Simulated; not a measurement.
The numbers below are computed, except where a source is named.
All-electron atom: Np V in [Rn] 5f1 6d2 (not the ground configuration). Code: a radial shooting solver on a logarithmic mesh with Libxc functionals. Model: scalar-relativistic Kohn-Sham, BLYP, spin-polarised, spherical densities, finite nucleus; open shells are filled with parallel spins first (spin-orbit coupling, left out, can overturn this in heavy ions); Fermi nuclear charge, rms radius 5.7436 fm.

Normalised radial functions P(r) = r R(r), r in bohr:

```
   r/bohr * 6s up, o 5f up (the largest magnitude, 0.995, reaches the edge; | marks zero, & curves that meet)
0.0008446                             o *
 0.001145                             o *
 0.001551                             o  *
 0.002086                             o  *
 0.002827                             o  *
 0.003831                             o   *
 0.005151                             o   *
 0.006981                             o   *
 0.009385                             o  *
  0.01272                             o*
  0.01724                            *o
  0.02318                         *   o
  0.03141                        *    o
  0.04223                        *    |o
  0.05723                           * |o
  0.07757                             |  o*
   0.1043                             |     o *
   0.1413                             |   *    o
   0.1915                       *     |            o
   0.2575                  *          |            o
    0.349                             *      o
   0.4692                         o   |             *
    0.636           o                 |           *
   0.8619   o               *         |
    1.159  *o                         |
     1.57    *      o                 |
    2.128                 * o         |
    2.862                         o*  |
    3.878                            o*
    5.214                             &
    7.067                             &
```

6s up: eigenvalue -94.076 eV, 5 radial nodes at r = 0.0151, 0.0622, 0.160, 0.351, 0.759 bohr, <r> = 1.38 bohr, 90 % of the charge inside 1.94 bohr. 5f up: eigenvalue -50.015 eV, 1 radial node at r = 0.426 bohr, <r> = 1.20 bohr, 90 % of the charge inside 1.85 bohr.

The calculation behind this needed 0.31 s (wall time) on one thread (processor not recorded).
